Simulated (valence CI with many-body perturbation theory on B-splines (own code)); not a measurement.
**Energy levels of Bh XXXV**

Computed by valence CI with perturbative core correlation (CI+MBPT): five valence electrons over a frozen Dirac-Fock core [Xe] 4f14, radial functions for each j: 7 s, 7 p, 8 d, 6 f, 4 g, 1 h, with the one-electron correlation potential Σ1, the two-electron term Σ2, the three-electron term Σ3, Breit, model QED; selected CI, second order for the rest, scaled by the run's own slope (own B-spline code, finite nucleus).

The last digits are not significant, and no measured levels were compared; by estimate large intervals hold to a few tenths of a per cent, small ones and those within an open d or f shell to about a per cent. Excitations out of the core, of the other parity, are not computed and may begin above about 117 eV (a cautious bound); beyond it only levels of the ground parity were kept, without lifetimes.

Levels 1 to 38 of 38, with energies above the lowest level, (5d3/2^4 5d5/2) J=5/2. "Leading %" is the weight of the configuration and term that name the level; weights of strongly mixed levels are sums over their largest components and can fall short. In the jj column 3d3/2^4 stands for four electrons in 3d with j = 3/2. Lifetimes count E1, E2, E3, M1 and M2 decay at the calculated energies, and are blank where another channel may lead or the interval is too uncertain; long ones can be off by a factor of two.

```tsv
No.	Configuration	Term	J	E (cm⁻¹)	Leading %	g	Leading jj	Lifetime
1	5d5	2D	5/2	0	26	1.254	5d3/2^4 5d5/2 (98 %)	
2	5d5	6S	5/2	203770	32	1.335	5d3/2^3 5d5/2^2 (97 %)	3.82 μs
3	5d5	4G	7/2	231370	30	1.175	5d3/2^3 5d5/2^2 (99 %)	8.16 μs
4	5d5	4D	3/2	235080	38	1.136	5d3/2^3 5d5/2^2 (99 %)	3.91 μs
5	5d5	2H	11/2	238440	46	1.100	5d3/2^3 5d5/2^2 (99 %)	
6	5d5	2G	9/2	248790	35	1.136	5d3/2^3 5d5/2^2 (99 %)	2.64 ms
7	5d5	2D	5/2	256860	38	1.126	5d3/2^3 5d5/2^2 (98 %)	173 μs
8	5d5	4P	1/2	265920	35	1.736	5d3/2^3 5d5/2^2 (96 %)	683 μs
9	5d5	2F	7/2	266690	40	1.063	5d3/2^3 5d5/2^2 (99 %)	218 μs
10	5d5	2D	3/2	308650	65	0.806	5d3/2^3 5d5/2^2 (96 %)	47.2 μs
11	5d5	6S	5/2	432480	38	1.340	5d3/2^2 5d5/2^3 (96 %)	1.95 μs
12	5d5	4D	7/2	454130	52	1.215	5d3/2^2 5d5/2^3 (99 %)	3.37 μs
13	5d5	4G	11/2	458780	51	1.098	5d3/2^2 5d5/2^3 (99 %)	5.02 μs
14	5d5	4G	9/2	461680	64	1.148	5d3/2^2 5d5/2^3 (98 %)	5.03 μs
15	5d5	4D	1/2	469390	79	0.433	5d3/2^2 5d5/2^3 (99 %)	2.70 μs
16	5d5	2I	13/2	473910	100	1.074	5d3/2^2 5d5/2^3 (100 %)	24.9 μs
17	5d5	4P	3/2	475470	53	1.166	5d3/2^2 5d5/2^3 (99 %)	2.04 μs
18	5d5	2F	5/2	477050	42	1.020	5d3/2^2 5d5/2^3 (98 %)	3.60 μs
19	5d5	2H	9/2	492750	52	1.109	5d3/2^2 5d5/2^3 (100 %)	3.17 μs
20	5d5	2G	7/2	496760	61	0.989	5d3/2^2 5d5/2^3 (99 %)	10.1 μs
21	5d5	4F	5/2	499380	65	1.057	5d3/2^2 5d5/2^3 (99 %)	2.95 μs
22	5d5	2D	3/2	500000	82	0.870	5d3/2^2 5d5/2^3 (96 %)	7.50 μs
23	5d5	4P	1/2	514240	49	1.748	5d3/2^2 5d5/2^3 (94 %)	4.15 μs
24	5d5	2G	7/2	517270	48	1.034	5d3/2^2 5d5/2^3 (98 %)	5.93 μs
25	5d5	2G	9/2	536870	81	1.106	5d3/2^2 5d5/2^3 (99 %)	10.9 μs
26	5d5	2P	3/2	567320	74	1.185	5d3/2^2 5d5/2^3 (98 %)	10.1 μs
27	5d5	2D	5/2	579100	81	1.183	5d3/2^2 5d5/2^3 (97 %)	6.32 μs
28	5d5	4P	5/2	688730	33	1.260	5d3/2 5d5/2^4 (98 %)	1.31 μs
29	5d5	2F	7/2	711390	28	1.188	5d3/2 5d5/2^4 (99 %)	1.89 μs
30	5d5	4D	3/2	716510	32	1.024	5d3/2 5d5/2^4 (99 %)	1.53 μs
31	5d5	2H	11/2	718720	54	1.079	5d3/2 5d5/2^4 (99 %)	2.44 μs
32	5d5	2G	9/2	731520	49	1.121	5d3/2 5d5/2^4 (98 %)	2.65 μs
33	5d5	2D	5/2	741440	56	1.114	5d3/2 5d5/2^4 (97 %)	2.42 μs
34	5d5	2G	7/2	748590	48	1.026	5d3/2 5d5/2^4 (98 %)	2.63 μs
35	5d5	2P	1/2	760760	41	1.406	5d3/2 5d5/2^4 (96 %)	2.59 μs
36	5d5	2D	3/2	800760	73	0.855	5d3/2 5d5/2^4 (97 %)	2.10 μs
37	5d5	2D	5/2	964310	35	1.166	5d5/2^5 (98 %)	
38	5d4 6s	4P	1/2	1844800	43	2.126	5d3/2^4 6s (98 %)
```

The ionisation energy to 5d4 3P_0 of the next ion comes out as 1127.4 eV (NIST: 1126 ± 5 eV (theoretical)). All 38 levels together are meant to be complete up to 943050 cm⁻¹.

Time and hardware: the run behind this needed 13 min (wall time) on one thread of Intel Xeon at 2.3 GHz. The host was shared with other jobs, which can slow a run.
